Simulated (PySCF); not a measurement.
# 19F chemical shifts

Theoretical values (PySCF 2.14.0 with density-fitted response routines): geometry from GFN2-xTB, NMR shieldings at PBE0/pcSseg-1/GIAO. Non-relativistic Hamiltonian, averaged over atoms made equivalent by symmetry, fast rotation or ring inversion, gas phase, a single conformation.

Shieldings were converted by a linear fit to measured shifts: 19F: δ = 146.13 − 0.903σ +14.6 on sp3 carbon (rms 6.0 ppm, 223 shifts, 7.0 ppm with the 5 outliers that the fit left out vs CFCl3, solution or neat liquid). Occasional misses reach two or three times the rms, and more in compound classes unlike the fitted ones.

Problem. Give the 19F shifts of `CCC1(F)C[SiH2]C1`, `CC/C(=C\[SiH3])CF`.

Solution. 
```csv
compound,environment,δ (ppm)
CCC1(F)C[SiH2]C1,fluorine on an sp3 carbon,-118.4
CC/C(=C\[SiH3])CF,fluorine on an sp3 carbon,-224.0
```

Problem. Order these by 19F shift, lowest first.
A. C/C=C(\F)[SiH2]CC
B. F[C@@H](CCl)[Si](Cl)(Cl)Cl
C. C[C@@H](F)[C@H]1CC[SiH2]1
D. C/C=C(/F)[SiH2]CC
E. C[SiH](C)/C=C/CF

Solution. E (-229.4 ppm, fluorine on an sp3 carbon), B (-211.7 ppm, fluorine on an sp3 carbon), C (-181.2 ppm, fluorine on an sp3 carbon), A (-116.9 ppm, vinylic fluorine), D (-98.6 ppm, vinylic fluorine).

Time and hardware: 7 timed runs behind this (PBE0/pcSseg-1 NMR shielding; inputs of 11 to 18 atoms) took 42 to 76 s of wall time each (median 53 s), on one thread of Arm Neoverse N1 or Arm Neoverse V1. The hosts were shared with other jobs.
